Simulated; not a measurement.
I+, 52 electrons, occupied as [Kr] 4d10 5s2 5p4. Calculated with a radial shooting solver on a logarithmic mesh with Libxc functionals: scalar-relativistic Kohn-Sham, PBE, spin-polarised, spherical densities, finite nucleus; open shells are filled with parallel spins first (spin-orbit coupling, left out, can overturn this in heavy ions); Fermi nuclear charge, rms radius 4.75 fm.

X-ray form factor f0, the Fourier transform of the density (f0(0) = 52):

sin(theta)/lambda (1/angstrom)  f0 (electrons)
0.05                                    51.105
0.1                                     48.745
0.15                                    45.637
0.2                                     42.419
0.25                                    39.423
0.3                                     36.726
0.4                                     32.067
0.5                                     28.129
0.6                                     24.850
0.8                                     20.191
1                                       17.273
1.25                                    14.545
1.5                                     12.096
2                                        8.219

Cost: the run behind this took 0.23 s of wall time on one thread (processor not recorded).
